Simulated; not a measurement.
C$_{2}$H$_{10}$BN, charge -1, doublet, at the geometry of the source list (a state made from the parent by changing its charge; the spin is typed, not shown lowest) (a gas-phase anion, which may not be bound at this level), with bond 13-7 at 1.8 times its length; HF/3-21G run with an electronic-structure code.

Here is a job for the program.
Input:
```yaml
crystal:
  periodic: [false, false, false]
  atoms:
    - {symbol: B, position_ang: [1.25460000, 0.28220000, 0.81690000]}
    - {symbol: H, position_ang: [1.84900000, -0.72330000, 1.06550000]}
    - {symbol: H, position_ang: [1.76290000, 0.91750000, -0.05490000]}
    - {symbol: H, position_ang: [1.03460000, 0.93010000, 1.79660000]}
    - {symbol: C, position_ang: [-0.10710000, -1.14110000, -0.83750000]}
    - {symbol: N, position_ang: [-0.21740000, -0.18940000, 0.25800000]}
    - {symbol: C, position_ang: [-1.03850000, 0.95350000, -0.11320000]}
    - {symbol: H, position_ang: [-1.08970000, -1.47870000, -1.18160000]}
    - {symbol: H, position_ang: [0.41760000, -0.66330000, -1.66360000]}
    - {symbol: H, position_ang: [0.47850000, -1.99910000, -0.51580000]}
    - {symbol: H, position_ang: [-0.63880000, -0.65320000, 1.05850000]}
    - {symbol: H, position_ang: [-2.04080000, 0.64840000, -0.42920000]}
    - {symbol: H, position_ang: [-0.16010000, 1.90516000, -1.58488000]}
    - {symbol: H, position_ang: [-1.11440000, 1.63410000, 0.73130000]}
basis:
  gaussian:
    orbitals: 3-21G.json
hamiltonian:
  xc: hf
total_charge: -1
magnetization: {spin_polarized: true, initial_magnetization: 1}
scf: {lower_state_search: standard}
```
The basis file holds 3-21G in the JSON format of the Basis Set Exchange.

The log (banner, timings and long lists left out):

```
Functional definition: HF
710 factors; integrals over basis functions are off by at most 9.7e-4 eV
mean field evaluation 1: about -4338.5282 eV, gradient 2.4e1 eV
mean field evaluation 2: about -4339.1782 eV, gradient 2.4e1 eV
mean field evaluation 4: about -4342.9593 eV, gradient 2.7e0 eV
mean field evaluation 8: about -4343.0824 eV, gradient 3.4e-1 eV
mean field evaluation 16: about -4343.0880 eV, gradient 2.7e-5 eV
mean field evaluation 32: about -4343.0856 eV, gradient 2.4e-1 eV
mean field -4343.08796181 eV, -159.6055387459 hartree, gradient 2.7e-5 eV, S^2 0.761950; 0 other end points of the search recorded, 0 dependent functions left out
reference -4343.08796181 eV, -159.6055387459 hartree; 18, 17 occupied and 38, 39 virtual orbitals, 710 factors
Total energy: -4343.08796181 eV, -159.6055387459 hartree
```
